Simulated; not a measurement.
The einsteinium ion Es+, configuration [Hg] 5f11 6p5.5 7s1.5 (fractional occupations, a model configuration).

All-electron calculation, scalar-relativistic Kohn-Sham, Wu-Cohen GGA, spin-polarised, spherical densities, finite nucleus; open shells are filled with parallel spins first (spin-orbit coupling, left out, can overturn this in heavy ions); Fermi nuclear charge, rms radius 5.85 fm (estimated from 0.836 A^(1/3) + 0.57 fm). Program: a radial shooting solver on a logarithmic mesh with Libxc functionals.

Energy parts (eV):
| part | energy |
|---|---|
| total | -919526.52 |
| kinetic | 1117325.64 |
| electron-nucleus | -2360187.07 |
| Hartree | 337971.72 |
| exchange-correlation | -14636.82 |

Orbitals (lengths in bohr, moments of r in powers of bohr; r(max) is where P^2 peaks):
1s up: occ. 1; eigenvalue (eV) -138985.8; <r^4> 1.312e-07; r(max) 0.007067
1s down: occ. 1; eigenvalue (eV) -138985.8; <r^4> 1.312e-07; r(max) 0.007067
2s up: occ. 1; eigenvalue (eV) -26754.40; <r^4> 0.00001729; r(max) 0.04298
2s down: occ. 1; eigenvalue (eV) -26754.37; <r^4> 0.00001729; r(max) 0.04298
2p up: occ. 3; eigenvalue (eV) -21612.67; <r^4> 0.00001707; r(max) 0.03756
2p down: occ. 3; eigenvalue (eV) -21612.63; <r^4> 0.00001707; r(max) 0.03756
3s up: occ. 1; eigenvalue (eV) -6916.476; <r^4> 0.0006079; r(max) 0.1223
3s down: occ. 1; eigenvalue (eV) -6916.060; <r^4> 0.0006079; r(max) 0.1223
3p up: occ. 3; eigenvalue (eV) -5512.817; <r^4> 0.0007703; r(max) 0.1269
3p down: occ. 3; eigenvalue (eV) -5512.377; <r^4> 0.0007702; r(max) 0.1269
3d up: occ. 5; eigenvalue (eV) -4427.717; <r^4> 0.0006015; r(max) 0.1042
3d down: occ. 5; eigenvalue (eV) -4427.364; <r^4> 0.0006014; r(max) 0.1042
4s up: occ. 1; eigenvalue (eV) -1840.644; <r^4> 0.01183; r(max) 0.2713
4s down: occ. 1; eigenvalue (eV) -1840.357; <r^4> 0.01183; r(max) 0.2713
4p up: occ. 3; eigenvalue (eV) -1383.414; <r^4> 0.01710; r(max) 0.2936
4p down: occ. 3; eigenvalue (eV) -1383.165; <r^4> 0.01710; r(max) 0.2936
4d up: occ. 5; eigenvalue (eV) -970.2192; <r^4> 0.02105; r(max) 0.2961
4d down: occ. 5; eigenvalue (eV) -969.9434; <r^4> 0.02103; r(max) 0.2961
4f up: occ. 7; eigenvalue (eV) -549.6829; <r^4> 0.02165; r(max) 0.2535
4f down: occ. 7; eigenvalue (eV) -549.2699; <r^4> 0.02162; r(max) 0.2536
5s up: occ. 1; eigenvalue (eV) -427.7955; <r^4> 0.1948; r(max) 0.5532
5s down: occ. 1; eigenvalue (eV) -426.5297; <r^4> 0.1940; r(max) 0.5529
5p up: occ. 3; eigenvalue (eV) -281.7196; <r^4> 0.3302; r(max) 0.6189
5p down: occ. 3; eigenvalue (eV) -280.1263; <r^4> 0.3287; r(max) 0.6184
5d up: occ. 5; eigenvalue (eV) -141.2019; <r^4> 0.6416; r(max) 0.6910
5d down: occ. 5; eigenvalue (eV) -139.3459; <r^4> 0.6394; r(max) 0.6902
6s up: occ. 1; eigenvalue (eV) -67.6984; <r^4> 4.732; r(max) 1.162
6s down: occ. 1; eigenvalue (eV) -65.8293; <r^4> 4.809; r(max) 1.163
6p up: occ. 3; eigenvalue (eV) -33.8828; <r^4> 13.04; r(max) 1.413
6p down: occ. 2.5; eigenvalue (eV) -32.3738; <r^4> 13.49; r(max) 1.419
5f up: occ. 7; eigenvalue (eV) -14.2297; <r^4> 5.723; r(max) 0.8476
5f down: occ. 4; eigenvalue (eV) -12.3231; <r^4> 6.332; r(max) 0.8465
7s up: occ. 1; eigenvalue (eV) -10.5151; <r^4> 247.3; r(max) 2.981
7s down: occ. 0.5; eigenvalue (eV) -9.7535; <r^4> 271.6; r(max) 3.011

The highest occupied level is 7s down at -9.754 eV. The electron density at the nucleus is 1.255e+07 e/bohr^3 (large components only). The spin density at the nucleus is 155.2 e/bohr^3 (1s -0.6, 2s -1.5, 3s -12.6, 4s 12.1, 5s -45.2, 6s 27.3, 7s 175.6).

The run behind this took 0.38 s on one thread (processor not recorded).
